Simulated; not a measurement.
Results of a calculation; reference values are marked as such.
These are the eigenvalues of the occupied orbitals of an atom or ion with whole-number occupations (eV). Code: a radial shooting solver on a logarithmic mesh with Libxc functionals. Model: scalar-relativistic Kohn-Sham, r2SCAN, spin-polarised, spherical densities, finite nucleus; meta-GGA in the generalised Kohn-Sham scheme; Fermi nuclear charge, rms radius of each element as measured or else 0.836 A^(1/3) + 0.57 fm.

1s up: -126141.0
1s down: -126136.0
2s up: -26869.09
2s down: -26867.85
2p up: -22830.07
2p down: -22827.04
3s up: -9475.907
3s down: -9473.252
3p up: -8342.188
3p down: -8338.905
3d up: -7428.171
3d down: -7424.651
4s up: -4646.222
4s down: -4623.999
4p up: -4219.592

Which element is it, and in what charge state? The configuration may be excited. Open shells, if any, are filled with parallel spins first.

Answer. Z = 94, plutonium, charge +62: Pu62+ in [Ar] 3d10 4s2 4p2. The list shows which subshells hold electrons but not how many an open one holds; the 1s level, -4635.6 hartree, gives Z - s = 96.3 by -(Z - s)^2/2, which with screening and relativity narrows Z to a few neighbours, and the depths of the outer levels then fix element, charge and occupations together.

Timing: the run behind this took 0.16 s of wall time on one thread (processor not recorded).
